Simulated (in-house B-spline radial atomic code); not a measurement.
RPA and G0W0 on B3LYP (VWN-RPA): Bk⁴⁺

Configuration [Rn] 5f7, highest spin, mean-field start B3LYP (VWN-RPA). Computed with a B-spline radial code for spherical atoms: all electrons, scalar-relativistic (spin-free one-electron X2C), finite nucleus, each spin shell either full or empty, empty states to l = 9 with an (l + 1/2)⁻⁴ tail; G0W0 by contour deformation at full frequency.

Without the two-electron picture change, the correlation of inner shells comes somewhat too large for so heavy an element.

Command:
```bash
python run_gw.py task.json out
```
Settings (radii: box in bohr, nucleus in fm):
```
Z                        97
electrons                93
configuration            [Rn] 5f7
hamiltonian              x2c
method                   b3lyp
lmax                     9
rms_radius               5.81532
spin_polarised           True
box_radius               11.96
intervals                67
```

Cost of the run: 17 s on 1 thread of Arm Neoverse N1, with other jobs on the host.

Energies (hartree):

```tsv
term	value
mean-field total	-32085.64580
Hartree-Fock functional on these orbitals	-32076.45331
direct second order	-9.8045
second-order exchange	2.4227
SOSEX correction	2.285
```

Problem. What is the RPA correlation energy, and what remains with SOSEX?

Solution. RPA gives -8.6642 hartree (-2.54 eV per electron); RPA + SOSEX gives -6.3792, and the second-order doubles -7.3818 hartree (no singles). SOSEX takes back 26 % of the RPA value.

Quasi-particle levels (eV):

| level | occupied | mean field | Σx - vxc | Σc | QP weight | G0W0 |
| --- | --- | --- | --- | --- | --- | --- |
| 5f up | yes | -51.00 | -7.26 | ? | ? | ? |
| 6p down | yes | -64.45 | -4.34 | -1.23 | 0.947 | -70.03 |
| 5f down | no | -42.17 | 11.63 | -6.42 | 0.932 | -36.96 |

G0W0 = mean field + (Σx - vxc) + Σc, with Σc (partial-wave tail included) taken at the quasi-particle energy. Only the outer levels were computed. Levels of low weight are left out.

Problem. Where does G0W0 put 5f up?

Solution. At -57.58 eV, with Σc = 0.68 eV and a quasi-particle weight of 0.931. The tabulated removal energy is 56 ± 1.9 eV (NIST, tabulated theory); the calculation leaves out spin-orbit coupling, Breit and QED terms, and what these don't explain is the method's own error.
